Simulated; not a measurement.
Input:

Input:
```yaml
crystal:
  periodic: [false, false, false]
  atoms:
    - {symbol: P, position_ang: [-0.00000000, -0.00000000, -0.51471894]}
    - {symbol: O, position_ang: [0.00000000, 0.00000000, 0.96509801]}
basis:
  gaussian:
    orbitals: def2-TZVP
hamiltonian:
  xc: {name: HF}
magnetization: {spin_polarized: true, initial_magnetization: 1}
relax: {f_tol: 0.003, max_steps: 100}
```

Predict the final energy.

-415.62364 Eh (HF/def2-TZVP). The basis has 68 functions.
